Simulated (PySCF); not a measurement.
**TDDFT excited states: C5H10F2OSi**

Species: C5H10F2OSi.
Numbering: `[CH3:1][C@@H:2]1[CH2:3][SiH2:4][C@@H:5]([F:6])[C@H:7]([F:8])[O:9]1` (hydrogens: H10, H11, H12 on C1; H13 on C2; H14, H15 on C3; H16, H17 on Si4; H18 on C5; H19 on C7)

Method: PySCF, TDDFT PBE0/def2-SVPD, vertical, gas phase, core orbitals frozen in the response. One conformer (not necessarily the lowest) at the PBE0-D3(BJ)/def2-SVP geometry, without solvent, vibrations or thermal averaging.

```
state  E (eV)  E (kJ/mol)  λ (nm)       f  main configurations (H = HOMO, L = LUMO)
   S1    7.40         714   167.6   0.017       H→L (65%), H→L+2 (20%), H→L+1 (10%)
   S2    7.56         729   164.0  0.0063       H→L+1 (39%), H→L (29%), H→L+2 (20%)
   S3    7.70         743   161.1  0.0074                  H→L+1 (47%), H→L+2 (44%)
   S4    7.74         747   160.1  0.0076                               H-1→L (87%)
   S5    7.91         763   156.8   0.014                             H-1→L+1 (82%)
   S6    8.00         772   155.0   0.022                             H-1→L+2 (80%)
   S7    8.07         779   153.6   0.017                               H-2→L (80%)
   S8    8.20         791   151.2   0.015                H→L+3 (73%), H-2→L+1 (10%)
   S9    8.32         803   149.1   0.020    H-2→L+1 (60%), H→L+4 (20%), H→L+3 (8%)
  S10    8.34         805   148.7   0.012                H→L+4 (63%), H-2→L+1 (15%)
```

Triplets (Tamm–Dancoff): T1 6.95 eV, H→L+2 (50%), H→L (18%), H→L+1 (10%); T2 7.19 eV, H→L (21%), H→L+2 (21%), H→L+1 (17%); T3 7.36 eV, H→L (48%), H-1→L (17%), H-1→L+1 (12%); T4 7.44 eV, H→L+1 (45%), H-1→L (37%).

The lowest singlet comes at 168 nm (714 kJ/mol) in the vacuum ultraviolet; it is weak; its leading configuration is HOMO→LUMO (65%). The most intense listed level is S6 at 8.00 eV (155 nm, f = 0.022), 0.60 eV above S1. Löwdin shares by element: HOMO carbon 28% or more, oxygen 28%, fluorine 9% or more (atoms not listed hold the other 36%); LUMO silicon 20%, hydrogen 17% or more, carbon 11% or more (atoms not listed hold the other 52%). The listed states span 0.94 eV. Of the 10 states listed, 7 reach f = 0.01 and none stays under 0.0005. Orbital energies (eV): HOMO-3 -9.62, HOMO-2 -8.80, HOMO-1 -8.48, HOMO -8.14, LUMO 0.40, LUMO+1 0.60, LUMO+2 0.81. No computed singlet lies in the visible range (380 to 750 nm); the lowest, at 168 nm, stands 4.13 eV above its violet end (3.26 eV). The vertical ionisation energy (ΔSCF) is 9.99 eV, 1.65 eV above S10. The window holds the lowest 10 singlets.

Timing: the TDDFT PBE0/def2-SVPD run behind this (19 atoms in its input) needed 5.5 min of wall time on one thread of Intel Xeon 6975P-C, with a peak memory of 1.2 GiB. The host was shared with other jobs.
